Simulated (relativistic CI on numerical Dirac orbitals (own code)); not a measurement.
# Line list: Electric-dipole lines, Cm XXVI

Calculated at this level of theory: Dirac-Coulomb-Breit CI, orbitals from a KLI potential per configuration, QED by a radiative potential, unscaled Slater integrals (own radial code, finite nucleus).

Configuration list (outside the closed core [Kr] 4d10 4f14): 5s2.5p6.5d3, 5s2.5p6.5d2.5f, 5s2.5p5.5d4, 5s2.5p6.5d2.6s, 5s2.5p6.5d2.5g, 5s.5p6.5d4, 5s2.5p5.5d3.5f, 5s2.5p6.5d2.6p, 5s2.5p6.5d.5f.6s, 5s2.5p5.5d3.5g, 5s.5p6.5d3.5f, 5s2.5p6.5d.6s.6p, 5s2.5p6.5d2.6d, 5s2.5p5.5d3.6s, 5s2.5p6.5d.5f.5g, 5s.5p6.5d3.5g, 5s2.5p6.5d2.7s, 5s2.5p6.5d2.6f, 5s2.5p6.5d.5g.6p, 5s2.5p6.5d2.7p, 5s2.5p6.5d2.6g, 5s2.5p6.5d2.7d, 5s2.5p5.5d3.6d, 5s2.5p6.5d.5f2, 5s2.5p6.5f3, 5s2.5p6.5f2.6s, 5s2.5p6.5f2.5g, 5s2.5p5.5d.5f3, 5s2.5p6.5d.6s2, 5s2.5p6.5f.6s2, 5s2.5p6.5g.6s2, 5s2.5p5.5d.5f.6s2, 5s2.5p6.5d.6p2, 5s2.5p6.5f.6p2, 5s2.5p6.6s.6p2, 5s2.5p6.5g.6p2, 5s2.5p5.5d.5f.6p2. Double excitations out of closed p, d and f shells are left out; levels of such configurations are missing from the list, as are those of other unlisted configurations, and high levels can miss mixing partners. These lack a partner that the ground configuration has and come out too high: 5s2.5p6.5d2.6p, 5s2.5p5.5d3.5g, 5s.5p6.5d3.5f, 5s2.5p6.5d2.6d, 5s2.5p5.5d3.6s.

```csv
λ vac (Å),Lower,Upper,A (s⁻¹),gf,Branching (%)
56.830,5s2.5p6.5d3 2H_9/2 [5],5s2.5p5.5d4 2F°_7/2 [271],2.28e+12,8.82e+00,52.3
57.159,5s2.5p6.5d3 4F_9/2 [9],5s2.5p5.5d4 4D°_7/2 [294],1.81e+12,7.08e+00,47.8
57.669,5s2.5p6.5d3 2H_11/2 [13],5s2.5p5.5d4 2H°_11/2 [298],3.19e+12,1.91e+01,74.5
57.738,5s2.5p6.5d3 2H_11/2 [13],5s2.5p5.5d4 2G°_9/2 [295],2.39e+12,1.19e+01,58.9
57.882,5s2.5p6.5d3 4F_3/2 [1],5s2.5p5.5d4 4D°_1/2 [243],4.38e+12,4.40e+00,98.9
57.972,5s2.5p6.5d3 2D_5/2 [7],5s2.5p5.5d4 2F°_5/2 [273],2.18e+12,6.60e+00,49.3
58.323,5s2.5p6.5d3 2G_9/2 [17],5s2.5p5.5d4 2H°_11/2 [321],3.05e+12,1.87e+01,99.2
58.364,5s2.5p6.5d3 2G_9/2 [17],5s2.5p5.5d4 4F°_9/2 [320],2.72e+12,1.39e+01,99.5
58.384,5s2.5p6.5d3 2D_5/2 [19],5s2.5p5.5d4 2F°_7/2 [337],2.79e+12,1.14e+01,96.3
59.675,5s2.5p6.5d3 2H_9/2 [5],5s2.5p5.5d4 2H°_9/2 [250],2.33e+12,1.25e+01,82.2
59.710,5s2.5p6.5d3 2G_7/2 [4],5s2.5p5.5d4 4F°_7/2 [249],1.39e+12,5.96e+00,55.0
61.609,5s2.5p6.5d3 2H_11/2 [13],5s2.5p5.5d4 2I°_13/2 [267],1.23e+12,9.79e+00,100.0
71.330,5s2.5p6.5d3 4F_5/2 [2],5s2.5p6.5d2.5f 4G°_7/2 [195],1.48e+12,9.00e+00,52.3
71.557,5s2.5p6.5d3 2G_7/2 [4],5s2.5p6.5d2.5f 2H°_9/2 [204],2.45e+12,1.88e+01,77.2
71.674,5s2.5p6.5d3 4F_3/2 [1],5s2.5p6.5d2.5f 4G°_5/2 [149],2.17e+12,1.00e+01,95.0
71.699,5s2.5p6.5d3 2H_9/2 [5],5s2.5p6.5d2.5f 2H°_11/2 [203],3.18e+12,2.94e+01,99.0
72.016,5s2.5p6.5d3 4F_5/2 [2],5s2.5p6.5d2.5f 4P°_5/2 [190],9.39e+11,4.38e+00,54.3
72.398,5s2.5p6.5d3 2G_7/2 [4],5s2.5p6.5d2.5f 4G°_7/2 [195],1.06e+12,6.67e+00,37.6
72.799,5s2.5p6.5d3 4F_3/2 [1],5s2.5p6.5d2.5f 4F°_3/2 [142],2.28e+12,7.23e+00,96.6
73.375,5s2.5p6.5d3 2D_5/2 [7],5s2.5p6.5d2.5f 2F°_7/2 [205],1.38e+12,8.94e+00,63.8
73.794,5s2.5p6.5d3 4F_7/2 [8],5s2.5p6.5d2.5f 4G°_9/2 [212],1.25e+12,1.02e+01,53.7
73.840,5s2.5p6.5d3 2H_11/2 [13],5s2.5p6.5d2.5f 2I°_13/2 [225],2.24e+12,2.57e+01,100.0
74.135,5s2.5p6.5d3 4F_9/2 [9],5s2.5p6.5d2.5f 4G°_11/2 [214],1.32e+12,1.30e+01,61.7
74.155,5s2.5p6.5d3 2D_5/2 [7],5s2.5p6.5d2.5f 4D°_5/2 [202],1.35e+12,6.65e+00,55.3
74.305,5s2.5p6.5d3 4F_9/2 [9],5s2.5p6.5d2.5f 4G°_9/2 [212],9.51e+11,7.88e+00,41.0
74.451,5s2.5p6.5d3 2F_7/2 [15],5s2.5p6.5d2.5f 2G°_9/2 [227],1.71e+12,1.42e+01,83.6
74.878,5s2.5p6.5d3 2D_5/2 [14],5s2.5p6.5d2.5f 2F°_7/2 [224],1.37e+12,9.19e+00,72.9
77.406,5s2.5p6.5d3 2H_9/2 [5],5s2.5p6.5d2.5f 2G°_9/2 [160],6.61e+11,5.94e+00,64.1
78.803,5s2.5p6.5d3 2G_9/2 [17],5s2.5p6.5d2.5f 2H°_11/2 [230],1.15e+12,1.28e+01,74.3
80.805,5s2.5p6.5d3 2G_9/2 [17],5s2.5p6.5d2.5f 2G°_9/2 [220],1.08e+12,1.06e+01,83.3
```

Terms are leading LS components. Brackets give the number of a level in order of energy, since labels repeat. The list gives strong lines, with weight on those to low levels, without lines whose two gauges differ by over a factor of 2.5, among the lowest 400 of 10164 levels, so that lines to higher ones, which can be the strongest, are missing. Levels whose partners in the same complex of configurations lie outside the list can be far off, and so can their lines. Rates are taken at the computed energies, electric ones in the length gauge.

At this charge energies of transitions that change n are usually good to better than 1 %, and those within a shell (Δn = 0) to a few per cent. Terms inside the open d or f shell come out 10 to 20 % too wide with unscaled integrals.

LS names give the leading component of a level, which can be under half, so a name can repeat, a term be missing and a line seem to break the LS rules.

Timing: the calculation behind this took 19 s (wall time) on one thread of AMD EPYC 7R43 (Zen 3). The host was shared with other jobs.
